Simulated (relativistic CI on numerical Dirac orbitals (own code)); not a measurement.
# Slater and spin-orbit integrals, Sg29+

Calculated at this level of theory: Dirac-Coulomb-Breit CI, KLI orbitals optimised for each configuration, QED by a radiative potential, unscaled Slater integrals (own radial code, finite nucleus).

Slater integrals F^k, G^k are unscaled and averaged over j, outside the closed core [Kr] 4d10 4f14; ζ comes from projecting the Hamiltonian with its Breit term on Σ l·s of the shell.

- 5s²5p⁶5d⁹: ζ(5d) = 83012 cm⁻¹; <r>(5d) = 0.5989, <r^2>(5d) = 0.4034 (bohr units).
- 5s²5p⁶5d⁸5f: F^2(5d,5d) = 173780, F^4(5d,5d) = 120240, ζ(5d) = 83245, F^2(5d,5f) = 164040, F^4(5d,5f) = 112190, G^1(5d,5f) = 202960, G^3(5d,5f) = 130600, G^5(5d,5f) = 95571, ζ(5f) = 14062 cm⁻¹; <r>(5d) = 0.5986, <r^2>(5d) = 0.403, <r>(5f) = 0.6468, <r^2>(5f) = 0.4742 (bohr units).
- 5s²5p⁵5d¹⁰: ζ(5p) = 858180 cm⁻¹; <r>(5p) = 0.5441, <r^2>(5p) = 0.3323 (bohr units).

Problem. Give the Racah parameters of the d shell in 5s²5p⁶5d⁸5f.

Solution. B = F²/49 − 5F⁴/441 = 2183 cm⁻¹ and C = 35F⁴/441 = 9543 cm⁻¹.

Averages of the first 10 configurations, taken without configuration mixing, which lowers the lowest level and can move excited configurations by several eV; other configurations of the list can lie among them:

```
Configuration  Parity  States  Average energy above the lowest level (eV)
    5s²5p⁶5d⁹    even      10                                        11.8
  5s²5p⁶5d⁸5f     odd     630                                       203.8
   5s²5p⁵5d¹⁰     odd       6                                       237.5
  5s²5p⁶5d⁸6s    even      90                                       216.3
  5s²5p⁶5d⁸5g    even     810                                       386.9
  5s²5p⁵5d⁹5f    even     840                                       427.9
    5s5p⁶5d¹⁰    even       2                                       445.4
  5s²5p⁶5d⁸6p     odd     270                                       302.1
5s²5p⁶5d⁷5f6s     odd    3360                                       409.8
  5s²5p⁵5d⁹5g     odd    1080                                       611.4
```

The run behind this took 4.4 s of wall time on one thread of Arm Neoverse N1. The host was shared with other jobs, which can slow a run.
